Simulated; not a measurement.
Task: Ionisation ladder of neptunium, from Np LXI to Np LXX. Each ion is in the ground configuration listed by NIST, and IE = E(next ion) - E(this ion). Method: Dirac Kohn-Sham, PBE, spin-unpolarised, spherical densities, point nucleus; open shells are shared between the two j in proportion to 2j + 1; computed with a radial shooting solver on a logarithmic mesh with Libxc functionals.

species        configuration  IE, Delta-SCF (eV)  -e(HOMO) (eV)   HOMO  <r> HOMO (bohr)
Np LXI     [Ar] 3d10 4s2 4p3              4068.5         3917.1  4p3/2            0.302
Np LXII    [Ar] 3d10 4s2 4p2              4146.7         3994.1  4p3/2            0.301
Np LXIII   [Ar] 3d10 4s2 4p1              4225.0         4071.2  4p3/2            0.300
Np LXIV        [Ar] 3d10 4s2                   ?         4644.2  4s1/2            0.280
Np LXV         [Ar] 3d10 4s1                   ?         4725.9  4s1/2            0.279
Np LXVI            [Ar] 3d10                   ?         7524.3  3d5/2            0.134
Np LXVII            [Ar] 3d9              7868.8         7698.1  3d5/2            0.133
Np LXVIII           [Ar] 3d8              8046.1         7873.4  3d5/2            0.132
Np LXIX             [Ar] 3d7                   ?         8050.2  3d5/2            0.131
Np LXX              [Ar] 3d6              8404.9         8228.3  3d5/2            0.131

Estimate the withheld Delta-SCF values.

Result: Np LXIV: 4685.0 eV (NIST 4658); Np LXV: 4767.1 eV (NIST 4744); Np LXVI: 7693.1 eV (NIST 7610); Np LXIX: 8224.8 eV (NIST 8130).

Beside tabulated values, note that spin-unpolarised runs miss the spin-polarisation part of the exchange energy of open shells.

Timing: 11 timed runs behind this took 0.05 to 2.7 s of wall time each (median 0.07 s), on one thread (processor not recorded).
